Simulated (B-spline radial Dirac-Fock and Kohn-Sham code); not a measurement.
# Two-hole binding energies of Cf⁴³⁺

System: californium as Cf⁴³⁺, 1s2 2s2 2p6 3s2 3p6 3d10 4s2 4p6 4d10 4f9.

Input file task.json (cfg lists n, l and occupation; rrms is the nuclear radius in fm):

```json
{"items": [{
  "Z": 98,
  "q": 43,
  "cfg": [[1, 0, 2], [2, 0, 2], [2, 1, 6], [3, 0, 2], [3, 1, 6], [3, 2, 10], [4, 0, 2], [4, 1, 6], [4, 2, 10], [4, 3, 9]],
  "A": 251,
  "rrms": 5.8435,
  "do": ["binding", "quiet", "double"]
}]}
```

Command: `python xray_run.py task.json out`

Level of theory: Dirac-Fock (average of configuration) total-energy differences with a finite nucleus, the Breit interaction including its frequency dependence, and self-energy and vacuum-polarisation corrections; a radial atomic solver. U is the two-hole binding energy less the two single-hole energies, the effective repulsion of the holes after relaxation. Each two-hole energy is an average over J within one jj subconfiguration.

```tsv
holes	E(a) (eV)	E(b) (eV)	E(ab) (eV)	U (eV)
1s⁻¹ 3p3/2⁻¹	136713.7	6837.1	143759.3	208.4
1s⁻¹ 3d3/2⁻¹	136713.7	6208.1	143126.3	204.5
2s⁻²	27777.9	27777.9	55965.0	409.1
2s⁻¹ 2p1/2⁻¹	27777.9	26870.0	55048.0	400.1
2s⁻¹ 3p1/2⁻¹	27777.9	8077.0	36058.7	203.7
2s⁻¹ 3p3/2⁻¹	27777.9	6837.1	34793.7	178.6
2s⁻¹ 3d3/2⁻¹	27777.9	6208.1	34184.5	198.4
2p3/2⁻¹ 3s⁻¹	21663.8	8487.0	30338.1	187.3
2p3/2⁻¹ 3p1/2⁻¹	21663.8	8077.0	29943.4	202.6
3p1/2⁻¹ 3p3/2⁻¹	8077.0	6837.1	?	?
3p3/2⁻²	6837.1	6837.1	13809.4	135.1
3d3/2⁻²	6208.1	6208.1	12573.2	157.0
4d3/2⁻²	2569.3	2569.3	5211.3	72.7
4d5/2⁻²	2501.8	2501.8	5074.8	71.3
```

Q: Give the missing two-hole energy and U.

A: E(ab) = 15054.8 eV and U = 140.6 eV.

Values without a named source are computed, but for edge energies of neutral atoms, which are taken from tables.
